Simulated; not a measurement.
A correction line for wB97X-V/def2-TZVPP: vertical ionisation energy

The vertical ionisation energy (cation less neutral) in eV of 7 molecular compounds of Zr: x at wB97X-V/def2-TZVPP, y at CCSD(T)/def2-TZVPP. Shapes, held fixed at every level: PBE0-D4/def2-TZVP. Flexible molecules stand in one conformer, not always the lowest. Programs: an electronic-structure code.

| molecule | x (eV) | y (eV) |
| --- | --- | --- |
| C2H7FO2SeZr (SMILES C[O][Zr]([OH])([F])[Se]C) | 8.42 | 8.40 |
| CH6O3SZr (SMILES C[O][Zr]([OH])([OH])[SH]) | 9.09 | 8.99 |
| Zr(CH3)(OH)3 | 9.27 | ? |
| C2H8ClNO2Zr (SMILES C[O][Zr]([NH2])([Cl])[O]C) | 9.43 | 9.31 |
| CH3ClF2SZr (SMILES C[S][Zr]([F])([F])[Cl]) | 9.78 | 9.76 |
| Zr(SH)3Cl | 10.17 | 10.04 |
| C6H4OZr (SMILES C#[C][Zr]([OH])([C]#C)[C]#C) | 10.21 | 10.34 |

Task: Fit y = c + s·x to the known rows and predict y for Zr(CH3)(OH)3.

Result: 
1. Means of the 6 rows: x = 9.5167, y = 9.473.
2. Σ(Δx)² = 2.3691, Σ(Δx·Δy) = 2.4441, so the slope is 2.4441/2.3691 = 1.0317.
3. Intercept: 9.473 − (1.0317) × 9.5167 = -0.345. The largest residual of the fit is 0.15.
4. Zr(CH3)(OH)3: -0.345 + 1.0317 × 9.27 = 9.22 eV.

CCSD(T)/def2-TZVPP gives 9.21 eV, so the prediction is off by +0.01 eV, within the largest residual. Uncorrected, wB97X-V/def2-TZVPP misses Zr(CH3)(OH)3 by +0.06 eV, and the other rows by 0.09 on average. The line removes about 80 % of this miss, partly by chance. Left out in turn, the other rows are missed by 0.12 eV on average, worse than no correction. Cations run unrestricted. For atoms past krypton def2 sets carry core potentials with scalar relativity. Relativity is left out for Se. Outer-core shells of Se, Zr are correlated, in sets that cover them unevenly.

Wall times with 8 to 15 atoms in the input: wB97X-V/def2-TZVPP single point (7 runs), 3.3 to 25 s each on 2 to 4 threads, plus one NVIDIA H100 GPU for 4 of the runs; CCSD(T)/def2-TZVPP single point (7 runs), 8.5 s to 6.6 min each on 2 to 4 threads, plus one NVIDIA H100 GPU for 6 of the runs. They ran on 2 to 4 threads of AMD EPYC 7R13 or Arm Neoverse V1 (where recorded), plus one NVIDIA H100 GPU for 10 of the runs. This isn't a like-for-like benchmark. Some hosts and some GPUs were shared, and the program was a development build.
